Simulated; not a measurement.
Born–Oppenheimer molecular dynamics of H₇N₃Si (11 atoms, charge 0, multiplicity 1). It goes on from the last frame of an earlier run, with new velocities.

The calculation used RKS PBE-D4/STO-3G.

```json
{
 "ensemble": "NVT, Langevin thermostat",
 "time step": "0.5 fs",
 "steps asked": "250",
 "set temperature": "3000 K",
 "friction": "0.05 /fs",
 "seed": "28215"
}
```

First frame:

```xyz
11
Properties=species:S:1:pos:R:3
Si 0.046 -0.014 -0.012
H 0.005 -0.032 1.373
N 1.723 0.261 -0.632
H 2.258 -0.564 -0.352
H 1.539 0.227 -1.670
N -1.169 1.375 -0.397
H -1.009 1.659 -1.380
H -0.820 2.236 0.104
N -0.574 -1.663 -0.544
H -1.546 -1.770 -0.194
H -0.751 -1.426 -1.544
```

Q: What does the run give?

A: The run went to its last step.

```json
{
 "steps done": "250",
 "time covered": "125 fs",
 "mean temperature over the second half": "3437 K",
 "spread of the potential energy over the second half": "86.9 meV per atom",
 "mean potential energy of the second half above the start": "315.7 meV per atom"
}
```

The mean temperature of the second half is 15 % above the set value. A run of 0.12 ps of so small a system gives no equilibrium averages. Limits of this set-up: minimal basis.

Q: What happens to the structure?

A: The same pairs are bonded in the first frame and the last. Pairs count as bonded within 1.25 times the sum of covalent radii (0.12 Å more for H–H). Another seed would give other details.

Q: How do temperature and energy run in time?

A: 
| time (fs) | T (K) | potential energy less start (eV) |
| --- | --- | --- |
| 0 | 2727 | 0.000 |
| 10 | 2129 | 3.546 |
| 20 | 3143 | 2.160 |
| 30 | 3281 | 3.409 |
| 40 | 2942 | 3.406 |
| 50 | 2224 | 4.124 |
| 60 | 2220 | 3.490 |
| 70 | 3513 | 2.799 |
| 80 | 3926 | 2.215 |
| 90 | 2772 | 4.058 |
| 100 | 4352 | 3.618 |
| 110 | 2920 | 6.098 |
| 120 | 3301 | 3.428 |

Run time: 3 min on 1 thread of AMD EPYC 9R45 96-Core Processor (Zen 5), on a shared host, peak memory 0.11 GiB.
